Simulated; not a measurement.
Values are calculated unless marked as measured or tabulated.
Problem. Species: Fr. Configuration: [Rn] 7s1. Code: a radial shooting solver on a logarithmic mesh with Libxc functionals. Model: Dirac Kohn-Sham, PBE, spin-unpolarised, spherical densities, finite nucleus; Fermi nuclear charge, rms radius 5.6951 fm.

Spin-orbit splittings of the eigenvalues, e(l+1/2) - e(l-1/2), with zeta = 2 splitting/(2l+1) and mean radii in bohr:

shell  occ.  splitting (eV)  zeta (eV)  <r> j=l-1/2  <r> j=l+1/2
2p        6            2909       1939      0.05011      0.05967
3p        6           660.0      440.0       0.1506       0.1679
3d       10           137.6      55.02       0.1453       0.1505
4p        6           167.0      111.3       0.3495       0.3849
4d       10           31.07      12.43       0.3850       0.3960
4f       14               ?          ?       0.3944       0.4001
5p        6           35.75      23.83       0.7894       0.8719
5d       10           4.963      1.985        1.017        1.049
6p        6           4.547      3.032        2.056        2.353

Estimate the 4f splitting.

Solution. 7.619 eV (zeta = 2.177 eV).

Cost: the run behind this took 0.24 s of wall time on one thread (processor not recorded).
